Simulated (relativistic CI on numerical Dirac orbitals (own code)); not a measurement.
Method of calculation: Dirac-Coulomb-Breit CI, KLI orbitals optimised for each configuration, model QED, unscaled Slater integrals (own radial code, finite nucleus).

The strongest absorption lines from the ground level of an ion, among the configurations computed and to levels below about 334 eV (vacuum wavelength in Å, gf): 46.173 (12), 46.516 (1.8), 46.783 (1.3), 46.980 (2.1), 47.327 (2.7), 50.579 (1.3), 57.395 (1.4), 58.461 (1.3).

Task: Which ion is it?
A. Db XXXV
B. Rg XLI
C. Rg XLIII
D. Ts XLVII

Result: B. Rg XLI has 71 electrons and the ground level 5s2 5p6 5d3 2D_3/2; the strongest line goes to 5s2 5p6 5d2 5f 2F°_5/2. The pattern of lines fixes the number of electrons, and along that sequence the line energies rise steadily with the charge (about as its square where n changes within one kind of shell, about linearly where n is kept but much faster in heavy ions where fine structure, which grows about as Z⁴, sets the gap, and irregularly where shells cross), which fixes Z. Configurations outside the model, such as inner-shell arrays, can give stronger lines. At this charge energies of transitions that change n are usually good to better than 1 %, and those within a shell (Δn = 0) to a few per cent. Terms inside the open d or f shell come out 10 to 20 % too wide with unscaled integrals.

LS names give the leading component of a level, which can be under half, so a name can repeat, a term be missing and a line seem to break the LS rules.

Run time: the run behind this took 3.4 s of wall time on one thread of Arm Neoverse V1. The host was shared with other jobs, which can slow a run.
